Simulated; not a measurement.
Results of a calculation; reference values are marked as such.
All-electron atom: the potassium ion K2+ in [He] 2s2 2p5.5 3s2 3p5.5 (fractional occupations, a model configuration).

Level of theory: Dirac Kohn-Sham, PW91, spin-unpolarised, spherical densities, finite nucleus; open shells are shared between the two j in proportion to 2j + 1; Fermi nuclear charge, rms radius 3.4349 fm (a radial shooting solver on a logarithmic mesh with Libxc functionals).

Energy parts (hartree):
total: -595.98436
kinetic: 600.17562
electron-nucleus: -1401.35461
Hartree: 237.55726
exchange-correlation: -32.36263

Orbitals (lengths in bohr, moments of r in powers of bohr; r(max) is where P^2 peaks):
orbital     occ.  eigenvalue (hartree)   r(max)
1s1/2          2             -131.1772  0.05301
2s1/2          2             -14.33043   0.3164
2p1/2    1.83333             -11.76963   0.2590
2p3/2    3.66667             -11.66018   0.2609
3s1/2          2              -2.14174    1.044
3p1/2    1.83333              -1.51230    1.094
3p3/2    3.66667              -1.50051    1.100

The highest occupied level is 3p3/2 at -40.831 eV. The electron density at the nucleus is 5206 e/bohr^3. Summed over all electrons, <r^2> = 15.71 bohr^2, which gives a Langevin (diamagnetic) susceptibility term of -12.4 x 10^-6 cm^3/mol.

Cost: the run behind this took 0.09 s (wall time) on one thread (processor not recorded).
